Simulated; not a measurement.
Gas-phase electronic energies from the program, PBE0-D4/def2-TZVP geometries. CBS: MP2 limit from def2 TZ/QZ plus the TZ coupled-cluster correction, frozen cores. DFT in def2-TZVPP. For Ga outer-core shells are correlated without core-valence functions, which leaves a few kJ/mol of doubt a bond. Scalar relativity is left out up to krypton.

Reaction (formal exchange of groups at a C–Ga bond): `C#[C][Ga]([Cl])[Cl]` + `C[SiH](Cl)Cl` → `C#C[Si](C)(Cl)Cl` + `[Cl][GaH][Cl]`

```tsv
species	revPBE-D4 energy (Eh)
`C#[C][Ga]([Cl])[Cl]`	-2921.85828
`C[SiH](Cl)Cl`	-1250.35359
`C#C[Si](C)(Cl)Cl`	-1326.53195
`[Cl][GaH][Cl]`	-2845.68617
```

(1) Work out ΔE.

Largest T1 diagnostic among the species: 0.012.

Results:

(1) ΔE = (-1326.53195) + (-2845.68617) − (-2921.85828) − (-1250.35359) = -0.00625 Eh = -16.4 kJ/mol. CCSD(T)/CBS gives -6.6 kJ/mol.

From BLYP to BHLYP (50 % exact exchange), in def2-TZVPP and without D4, ΔE moves by +3.3 kJ/mol. At CCSD(T), def2-SVP lies +5.2 kJ/mol from the extrapolated value and def2-TZVPP +3.6 kJ/mol. Leaving LDA and LC-ωPBE aside and taking each functional with its dispersion term where it has one, the values, not all of them listed here, spread over 14.5 kJ/mol, from B97M-V to PBE-QIDH. LDA lies −5.5 kJ/mol from PBE without D4.

Wall-clock times of runs on species here (4 to 10 atoms): revPBE-D4/def2-TZVPP single point (4 runs), 1.4 to 3.5 s each; PBE0-D4/def2-TZVP vibrational analysis (4 runs), 53 s to 3.4 min each. They ran on 2 to 4 threads of Arm Neoverse V2 (where recorded). Some hosts were shared, so the times are rough. The program was a development build.
